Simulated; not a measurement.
Mc, 115 electrons, occupied as [Rn] 5f14 6d10 7s2 7p3 (a chosen configuration; the ground configuration is not known). Method: scalar-relativistic Kohn-Sham, PBE, spin-polarised, spherical densities, point nucleus; open shells are filled with parallel spins first (spin-orbit coupling, left out, can overturn this in heavy ions); computed with a radial shooting solver on a logarithmic mesh with Libxc functionals.

Local quantities along the radius. ELF = 1/(1 + alpha^2) is the electron localisation function; alpha = (tau - tau_W)/tau_unif compares the Pauli kinetic energy density with that of the uniform gas (summed over spins); r v_xc is r times the local exchange-correlation potential of spin up (hartree bohr); 4 pi r^2 rho is in e/bohr; s = |grad rho|/(2 (3 pi^2)^(1/3) rho^(4/3)) is the reduced gradient. tau is taken from the large components.

r (bohr),ELF,alpha,r v_xc,4 pi r^2 rho,s
0.001141,1.000,0.01901,-0.2444,95.61,0.9420
0.001349,0.999,0.02292,-0.2631,108.9,0.8895
0.001583,0.999,0.02781,-0.2826,122.3,0.8489
0.001858,0.999,0.03431,-0.3035,135.9,0.8170
0.00218,0.998,0.04315,-0.3258,149.3,0.7936
0.002559,0.997,0.05548,-0.3488,161.8,0.7783
0.003003,0.995,0.07313,-0.3723,172.7,0.7710
0.003524,0.990,0.09910,-0.3954,181.0,0.7715
0.004135,0.981,0.1384,-0.4176,185.9,0.7792
0.004853,0.962,0.1993,-0.4380,186.8,0.7924
0.005695,0.920,0.2953,-0.4559,183.5,0.8081
0.006683,0.834,0.4461,-0.4710,176.4,0.8190
0.007842,0.688,0.6731,-0.4833,167.0,0.8125
0.009277,0.504,0.9921,-0.4941,157.4,0.7662
0.01089,0.374,1.293,-0.5040,151.9,0.6682
0.01278,0.329,1.427,-0.5215,153.5,0.5272
0.01499,0.373,1.298,-0.5628,164.3,0.3898
0.01759,0.491,1.019,-0.6314,184.3,0.3054
0.02065,0.632,0.7635,-0.7112,209.4,0.2870
0.02423,0.729,0.6094,-0.7848,232.0,0.3176
0.02843,0.759,0.5628,-0.8413,243.6,0.3755
0.03337,0.715,0.6309,-0.8741,238.7,0.4406
0.03916,0.583,0.8458,-0.8825,220.0,0.4828
0.04595,0.415,1.187,-0.8777,199.3,0.4514
0.05392,0.347,1.372,-0.8960,192.0,0.3267
0.06328,0.433,1.145,-0.9903,205.7,0.2101
0.07485,0.605,0.8082,-1.130,231.8,0.2023
0.08784,0.692,0.6676,-1.224,243.6,0.2773
0.1031,0.644,0.7436,-1.247,226.5,0.3734
0.121,0.465,1.073,-1.210,191.2,0.4118
0.142,0.342,1.386,-1.186,168.2,0.3014
0.1666,0.444,1.120,-1.309,174.4,0.1699
0.1955,0.635,0.7577,-1.473,190.3,0.1952
0.2294,0.699,0.6570,-1.538,181.2,0.3199
0.2692,0.589,0.8351,-1.464,140.5,0.4644
0.3159,0.354,1.350,-1.313,97.42,0.4905
0.3708,0.320,1.456,-1.282,79.54,0.2853
0.4351,0.536,0.9305,-1.449,81.52,0.1947
0.5106,0.649,0.7356,-1.548,80.45,0.2819
0.604,0.590,0.8335,-1.522,66.18,0.4032
0.7088,0.476,1.048,-1.430,48.62,0.4678
0.8318,0.434,1.141,-1.362,35.62,0.4580
0.9761,0.493,1.015,-1.342,27.52,0.4415
1.145,0.557,0.8916,-1.319,21.39,0.4782
1.344,0.560,0.8866,-1.265,15.81,0.5553
1.577,0.520,0.9603,-1.193,10.96,0.6491
1.851,0.479,1.044,-1.125,7.220,0.7493
2.172,0.465,1.073,-1.070,4.604,0.8496
2.549,0.497,1.006,-1.026,2.898,0.9455
2.992,0.563,0.8803,-0.9772,1.817,1.060
3.511,0.612,0.7957,-0.8990,1.109,1.257
4.153,0.593,0.8282,-0.7622,0.6095,1.633
4.873,0.486,1.029,-0.6218,0.3046,2.232
5.719,0.305,1.511,-0.5308,0.1310,3.226
6.711,0.129,2.603,-0.4778,0.04704,4.999
7.876,0.034,5.328,-0.3971,0.01344,8.469
9.242,0.006,13.27,-0.2758,0.002895,15.79
10.85,0.001,41.20,-0.1617,0.0004505,32.59

On this mesh the ELF has minima near r = 0.013, 0.054, 0.14, 0.37, 0.83, 2.2 bohr, which separate the shells, and maxima near 0.028 (0.76), 0.088 (0.69), 0.23 (0.70), 0.51 (0.65), 1.3 (0.56), 3.5 (0.61).

Run time: the run behind this needed 0.45 s on one thread (processor not recorded).
